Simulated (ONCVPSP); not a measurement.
americium ONCV: all-electron and pseudo phase curves

| Item | Value |
| --- | --- |
| Element | americium (Am) |
| Generator | ONCVPSP 4.0.1 |
| Type | optimised norm-conserving Vanderbilt (ONCV) |
| Functional | PBEsol |
| Relativity | scalar-relativistic |
| Frozen core | [Xe] 4f14 5d10 |
| Valence charge | 17 |
| Reference configuration | 5f7 6s2 6p6 7s2 |
| Partial waves | 6s+7s: rc 2.35 bohr, ncon 5, nbas 9, qcut 4.8 1/bohr, 2 projectors; 6p: rc 1.60 bohr, ncon 4, nbas 8, qcut 5.6 1/bohr, 2 projectors, debl 2.7 Ha; d scattering state at 0.46 Ha: rc 2.55 bohr, ncon 4, nbas 7, qcut 4.1 1/bohr, 3 projectors, debl 2.1 Ha; 5f: rc 1.40 bohr, ncon 5, nbas 10, qcut 12.6 1/bohr, 2 projectors, debl 0.5 Ha |
| Local potential | polynomial inside 1.05 bohr (lpopt 5, dvloc0 3 Ha) |
| Core correction | Teter function fitted to the true core (icmod 2), fcfact 0.7 |

In the d channel the program set the typed energies aside and used 0.050, 2.150, 4.250 Ha.

The phase is arctan(r·R′/R) of the radial function R(r), unwrapped; energies in Ha, scanned from -3 to 5 Ha. A pole is an energy at which the radial function vanishes at the test radius. The pseudo phase is shifted by a multiple of π to meet the all-electron one at the reference energy, and phase errors are pseudo minus all-electron; the curves can meet again beyond the range given. Levels narrower than the energy grid can be missing from the lists of poles.

A narrow feature of the pseudo curve, probably an extra level, lies near -0.52 Ha in the p channel; the grid steps over it, so the window and error are not given (n/a).

```tsv
channel	radius (bohr)	reference energy (Ha)	poles, all-electron	poles, pseudo	unbroken range about the reference energy with phases within 0.05 rad	phase error 1 Ha above the reference energy (rad)
s	2.38	-0.14	-1.72, 3.10	-1.72, 3.02	below 4.3	-0.001
p	1.62	-0.84	2.47	2.47	n/a	n/a
d	2.59	0.05	0.89	0.89	the whole range	-0.000
f	1.42	-0.09	1.41	1.41	the whole range	-0.000
```

Note: ghosts flagged at negative energy: s at -215.1 eV, p at -13.6 eV; GHOST(+) flagged for d at 164.6 eV. A true bound ghost makes a file unfit for plane-wave use.

Phases in the s channel:

| E (Ha) | all-electron | pseudo |
| --- | --- | --- |
| -2.98 | 1.280 | 1.280 |
| -2.54 | 1.172 | 1.172 |
| -2.10 | 0.190 | 0.189 |
| -1.66 | -1.611 | -1.611 |
| -1.22 | -1.781 | -1.781 |
| -0.78 | -1.905 | -1.906 |
| -0.34 | -2.103 | -2.103 |
| 0.10 | -2.606 | -2.606 |
| 0.54 | -3.701 | -3.702 |
| 0.98 | -4.271 | -4.272 |
| 1.42 | -4.474 | -4.476 |
| 1.86 | -4.575 | -4.577 |
| 2.30 | -4.637 | -4.640 |
| 2.74 | -4.682 | -4.687 |
| 3.18 | -4.719 | -4.727 |
| 3.62 | -4.754 | -4.769 |
| 4.06 | -4.791 | -4.821 |
| 4.50 | -4.837 | -4.912 |
| 4.94 | -4.906 | -5.212 |

The phases are scanned on a grid, which can step over a narrow ghost, so a range of agreement may be shorter than given.

Cost: the ONCVPSP run behind this took 7.1 s of wall time on one thread (processor not recorded).
